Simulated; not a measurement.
Reactions of `COB(C)O[SiH3]`.

Computed with an electronic-structure code on PBE0-D4/def2-TZVP structures; ΔE is electronic, products minus reactants. CCSD(T)/CBS is the MP2 limit (def2-TZVPP, def2-QZVPP) plus CCSD(T) − MP2 in def2-TZVPP, frozen cores. This one scheme is used for every species. DFT in def2-TZVPP. B3LYP here is the variant with VWN-RPA as its local correlation; programs differ in this. Open shells (•) are unrestricted, without spin–orbit coupling. For Ge, Se outer-core shells are correlated without core-valence functions, which leaves a few kJ/mol of doubt a bond. Scalar relativity is left out up to krypton. Each species was taken in one conformer, which may not be the lowest. Close contacts that the SMILES don't draw, and that count in the energies: Cl···Al 2.60 Å in `[CH3][Al]([OH])[CH2]Cl`; H···B 1.34 Å in `BB[SiH2]O`.

```json
{"reaction": "`COB(C)O[SiH3]` + `C=C[Si](N)(N)F` → `CB(N)O[SiH3]` + `C=C[Si](N)(F)OC`", "B3LYP-D4 (kcal/mol)": "-4.8", "CCSD/CBS(def2) (kcal/mol)": "-4.5", "PBE0-D4 (kcal/mol)": "-4.5"}
{"reaction": "`COB(C)O[SiH3]` + `ClB[SeH]` → `[SiH3][Se]BCl` + `COB(C)O`", "B3LYP-D4 (kcal/mol)": "8.3", "CCSD/CBS(def2) (kcal/mol)": "7.7", "PBE0-D4 (kcal/mol)": "4.9"}
{"reaction": "`COB(C)O[SiH3]` + `[AlH3]` → `CO[B](C)[AlH2]` + silanol", "B3LYP-D4 (kcal/mol)": "42.8", "CCSD/CBS(def2) (kcal/mol)": "42.8", "PBE0-D4 (kcal/mol)": "39.9"}
{"reaction": "`COB(C)O[SiH3]` + `C[O][GeH2][OH]` → `[OH][GeH2][O][SiH3]` + `COB(C)OC`", "B3LYP-D4 (kcal/mol)": "-4.5", "CCSD/CBS(def2) (kcal/mol)": "-4.9", "PBE0-D4 (kcal/mol)": "-4.5"}
{"reaction": "`COB(C)O[SiH3]` → `C[B]O[SiH3]`• + `C[O]`•", "B3LYP-D4 (kcal/mol)": "134.5", "CCSD/CBS(def2) (kcal/mol)": "139.9", "PBE0-D4 (kcal/mol)": "134.9"}
{"reaction": "`COB(C)O[SiH3]` + `[CH3][Al]([OH])[CH2]Cl` → `CB(C)O[SiH3]` + `C[O][Al]([OH])[CH2]Cl`", "B3LYP-D4 (kcal/mol)": "1.8", "CCSD/CBS(def2) (kcal/mol)": "1.5", "PBE0-D4 (kcal/mol)": "3.1"}
{"reaction": "`COB(C)O[SiH3]` + `FB(F)S` → `COB(C)S` + `FB(F)O[SiH3]`", "B3LYP-D4 (kcal/mol)": "-2.0", "CCSD/CBS(def2) (kcal/mol)": "-3.0", "PBE0-D4 (kcal/mol)": "-2.3"}
{"reaction": "`COB(C)O[SiH3]` + CH₃OH → `COB(C)OC` + silanol", "B3LYP-D4 (kcal/mol)": "0.5", "CCSD/CBS(def2) (kcal/mol)": "0.3", "PBE0-D4 (kcal/mol)": "0.4"}
{"reaction": "`COB(C)O[SiH3]` + CH₃NH₂ → `COB(C)N` + `CO[SiH3]`", "B3LYP-D4 (kcal/mol)": "9.6", "CCSD/CBS(def2) (kcal/mol)": "10.5", "PBE0-D4 (kcal/mol)": "9.6"}
{"reaction": "`COB(C)O[SiH3]` + `BB[SiH2]O` → `BB(C)OC` + `O[SiH2]BO[SiH3]`", "B3LYP-D4 (kcal/mol)": "10.6", "CCSD/CBS(def2) (kcal/mol)": "11.9", "PBE0-D4 (kcal/mol)": "17.2"}
```

Task: Give the CCSD(T)/CBS values in the same order. (Estimate.)

Result: The calculation gave: -4.3, 7.1, 42.1, -4.9, 142.3, 2.2, -2.9, 0.1, 10.4, 14.8 kcal/mol.

Largest T1 diagnostic: 0.019, for `C[O]`•.

Wall-clock times of runs on species here (4 to 15 atoms): PBE0-D4/def2-TZVPP single point (28 runs), 0.35 to 17 s each on 2 to 4 threads, plus one NVIDIA H100 GPU for 5 of the runs; CCSD(T)/def2-QZVPP single point (3 runs), 3.7 to 87 s each on 2 threads, plus one NVIDIA H100 GPU for one of the runs; PBE0-D4/def2-TZVP relaxation (28 runs), 1.1 s to 5 min each on 2 to 4 threads, plus one NVIDIA H100 GPU for 6 of the runs; PBE0-D4/def2-TZVP vibrational analysis (16 runs), 6 s to 5.7 min each on 2 to 4 threads. They ran on various AMD EPYC, Arm Neoverse and Intel Xeon processors (where recorded). Some hosts and some GPUs were shared, so the times are rough. The program was a development build.
